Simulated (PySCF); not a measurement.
Correlation energy of Pa(79+) (protactinium, charge +79)

Starting occupation: [Ne] 3s2. Calculation: PySCF 2.14, in an uncontracted even-tempered set (17 s from 11 bohr⁻², ratio 2.6; 14 p from 15 bohr⁻², ratio 2.6; 6 d from 15 bohr⁻², ratio 2.8; 4 f from 200 bohr⁻², ratio 2.8); X2C-1e with screened-nucleus spin-orbit coupling, Gaussian nucleus. Frozen: 1s2; 10 electrons correlated; the 44 highest virtual spinors left out.

MP2 pair energies summed by pair of shells (mhartree):

| pair | energy | share (%) |
| --- | --- | --- |
| 3s1/2-3s1/2 | -119.66 | 22.4 |
| 2p1/2-2p3/2 | -110.17 | 20.6 |
| 2p3/2-2p3/2 | -102.58 | 19.2 |
| 2p3/2-3s1/2 | -54.06 | 10.1 |
| 2p3/2-2s1/2 | -47.17 | 8.8 |
| 2p1/2-2s1/2 | -27.66 | 5.2 |
| 2p1/2-2p1/2 | -27.01 | 5.1 |
| 2p1/2-3s1/2 | -21.48 | 4.0 |
| 2s1/2-2s1/2 | -13.40 | 2.5 |
| 2s1/2-3s1/2 | -10.93 | 2.0 |

Total MP2 correlation energy: -534.11 mhartree.

The virtual space was cut to 56 spinors, which keep -465.58 of the -534.11 mhartree of MP2 correlation.

| level | correlation energy (mhartree) |
| --- | --- |
| CCSD | -501.35 |

Diagnostics: T1 = 5.7e-05, largest double amplitude 0.075.

Is a single reference adequate?

Mostly. T1 lies below 0.03, but a double amplitude of this size points to a near-degeneracy that CCSD handles and MP2 describes poorly.

The coupled-cluster values are those of the cut space; adding the MP2 remainder, -68.53 mhartree, estimates the full space.

At this charge the one-electron X2C treatment keeps the bare 1/r₁₂, with no two-electron picture change or Breit term. The effect here is smaller than on the frozen 1s shell.
